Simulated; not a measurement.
Calculated with an electronic-structure code (gas phase, PBE0-D4/def2-TZVP geometries, no zero-point term in ΔE). CCSD(T)/CBS adds triple-zeta CCSD(T) − MP2 to the extrapolated MP2 energy (def2 sets, frozen cores). DFT in def2-TZVPP. B3LYP here is the variant with VWN-RPA as its local correlation; programs differ in this. One conformer a species, not always the lowest. Close contacts that the SMILES don't draw, and that count in the energies: Cl···B 2.14 Å in `S[SiH2]BCCl`.

Consider the redistribution: `[SiH3]OC[SiH2]S` + `C=NBCCl` → `S[SiH2]BCCl` + `C=NCO[SiH3]`.

| level | ΔE (kcal/mol) | difference from CCSD(T)/CBS |
| --- | --- | --- |
| PBE-D4 | 31.4 | -0.5 |
| r2SCAN-D4 | 32.7 | 0.8 |
| PBE0-D4 | 31.1 | -0.8 |
| ωB97M-V | 33.1 | 1.2 |
| B2PLYP | 34.5 | 2.6 |
| PBE | 32.0 | 0.1 |
| r2SCAN | 32.7 | 0.8 |
| B3LYP | 36.1 | 4.2 |
| MP2/def2-TZVPP | 31.8 | -0.1 |
| SCS-MP2/def2-TZVPP | 32.4 | 0.5 |
| CCSD/def2-TZVPP | 32.2 | 0.3 |
| CCSD(T)/def2-TZVPP | 31.2 | -0.7 |
| HF/def2-QZVPP | 36.0 | 4.1 |
| SCS-MP2/def2-QZVPP | 33.0 | 1.1 |
| MP2/CBS(def2) | 32.4 | 0.5 |
| CCSD/CBS(def2) | 32.9 | 1.0 |
| CCSD(T)/CBS | 31.9 | 0 |

Largest T1 diagnostic among the species: 0.014.

The D4 term adds −1.0 kcal/mol with B3LYP and −0.5 kcal/mol with PBE0; it sums over pairs of atoms, weighted by their polarisabilities, and B3LYP, whose exchange is more repulsive, gets the larger term. In def2-TZVPP, CCSD(T) changes the Hartree–Fock value by −4.4 kcal/mol (the triples alone add −1.0 kcal/mol) and MP2 changes it by −3.9 kcal/mol.

CCSD(T)/CBS has its own doubt, a few kJ/mol and more with outer-core shells, so smaller differences from it don't rank the levels.

Wall times of runs on species here (10 to 13 atoms): PBE-D4/def2-TZVPP single point (4 runs), 1.5 to 4.2 s each; wB97M-V/def2-TZVPP single point (4 runs), 6.5 to 21 s each; MP2/def2-QZVPP single point (4 runs), 15 to 54 s each; PBE0-D4/def2-TZVP vibrational analysis, 4.9 min. They ran on 4 threads of various Arm Neoverse and Intel Xeon processors (where recorded). Some hosts were shared, so the times are rough. The program was a development build.
